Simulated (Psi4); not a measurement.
Psi4 was given this input:
```
memory 2 GB

molecule {
0 2
  C    -0.02614715   -0.68564880   -0.01471818
  C     0.00914777    0.78429993    0.01653914
  H     0.98817534   -1.11000404   -0.01568722
  H    -0.53087951   -1.08690884    0.86435588
  H    -0.52155198   -1.05009079   -0.91400379
  H     0.10921562    1.30609826    0.94783358
  H     0.05703688    1.34899869   -0.89342413
}

set basis 6-311+g(2d,p)
set reference uks

energy('r2scan')
print_variables()
```

**Question.** What does this run give for the number of basis functions, dipole moment, nuclear repulsion energy, <S^2>?

**Answer.** 
- number of basis functions = 84
- dipole moment = 0.32 D
- nuclear repulsion energy = 37.2772 Eh
- <S^2> = 0.757

These values belong to the state on which the SCF converged, which isn't shown to be the lowest.
